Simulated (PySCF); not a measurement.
Ground-state electric properties of a mixed set of molecules.

All values: CAM-B3LYP/def2-SVPD (PySCF) at GFN2-xTB geometries, gas phase, one conformer each. Core orbitals are frozen in the response; Δα² is half the sum of the squared differences of the principal polarisabilities.

Question: Rank by dipole moment, highest first.
A. `[CH2:1]=[CH:2][N:3]([SiH3:4])[SiH2:5][F:6]` with C1–C2–N3–Si4 1°, C2–N3–Si5–F6 179°
B. `[CH3:1]/[CH:2]=[C:3](\[CH2:4][C:5]#[N:6])[CH:7]([Cl:8])[Cl:9]` with C2–C3–C4–C5 67°, C2–C3–C7–Cl8 -120°
C. `[CH2:1]=[C:2]([SiH3:3])[SiH2:4][F:5]` with C1–C2–Si4–F5 -152°
D. `[F:1][Si@H:2]([CH2:3][Cl:4])[O:5][SiH3:6]` with F1–Si2–C3–Cl4 -170°, F1–Si2–O5–Si6 147°

Answer: B (4.22 D), C (2.15 D), A (1.06 D), D (0.41 D).

Question: Rank by HOMO energy, lowest first.
A. `C=CN([SiH3])[SiH2]F`
B. `FC(F)(F)CO[SiH2][SiH3]`
C. `C/C=C(\CC#N)C(Cl)Cl`
D. `C=C([SiH3])[SiH2]F`

Answer: B (-9.94 eV), D (-9.60 eV), C (-9.36 eV), A (-7.87 eV).

Question: Rank by polarisability anisotropy Δα, highest first.
A. `[F:1][Si@H:2]([CH2:3][Cl:4])[O:5][SiH3:6]` with F1–Si2–C3–Cl4 -170°, F1–Si2–O5–Si6 147°
B. `[CH3:1]/[CH:2]=[C:3](\[CH2:4][C:5]#[N:6])[CH:7]([Cl:8])[Cl:9]` with C2–C3–C4–C5 67°, C2–C3–C7–Cl8 -120°
C. `[CH2:1]=[C:2]([SiH3:3])[SiH2:4][F:5]` with C1–C2–Si4–F5 -152°

Answer: B (4.25 Å³), C (3.28 Å³), A (1.74 Å³).

All values together:

| SMILES | formula | μ (D) | HOMO (eV) | LUMO (eV) | α (Å³) | Δα (Å³) | electrons | α per electron (Å³) |
| --- | --- | --- | --- | --- | --- | --- | --- | --- |
| C=CN([SiH3])[SiH2]F | C2H8FNSi2 | 1.06 | -7.87 | 0.78 | 12.15 | 4.07 | 64 | 0.190 |
| F[Si@H](CCl)O[SiH3] | CH6ClFOSi2 | 0.41 | -9.69 | 0.80 | 11.36 | 1.74 | 74 | 0.154 |
| C=C([SiH3])[SiH2]F | C2H7FSi2 | 2.15 | -9.60 | 0.11 | 11.30 | 3.28 | 56 | 0.202 |
| FC(F)(F)CO[SiH2][SiH3] | C2H7F3OSi2 | 2.04 | -9.94 | 0.43 | 12.75 | 3.41 | 82 | 0.155 |
| C/C=C(\CC#N)C(Cl)Cl | C6H7Cl2N | 4.22 | -9.36 | 0.07 | 15.14 | 4.25 | 84 | 0.180 |

Conformers: `[CH2:1]=[CH:2][N:3]([SiH3:4])[SiH2:5][F:6]` with C1–C2–N3–Si4 1°, C2–N3–Si5–F6 179°; `[F:1][Si@H:2]([CH2:3][Cl:4])[O:5][SiH3:6]` with F1–Si2–C3–Cl4 -170°, F1–Si2–O5–Si6 147°; `[CH2:1]=[C:2]([SiH3:3])[SiH2:4][F:5]` with C1–C2–Si4–F5 -152°; `[F:1][C:2]([F:3])([F:4])[CH2:5][O:6][SiH2:7][SiH3:8]` with C2–C5–O6–Si7 -89°, C5–O6–Si7–Si8 -179°; `[CH3:1]/[CH:2]=[C:3](\[CH2:4][C:5]#[N:6])[CH:7]([Cl:8])[Cl:9]` with C2–C3–C4–C5 67°, C2–C3–C7–Cl8 -120°.

Time and hardware: 5 timed runs behind this (TDDFT CAM-B3LYP/def2-SVPD; inputs of 12 to 16 atoms) took 23 s to 2.1 min of wall time each (median 34 s), on one thread of various Arm Neoverse and Intel Xeon processors (where recorded). Some hosts were shared, so the times are rough.
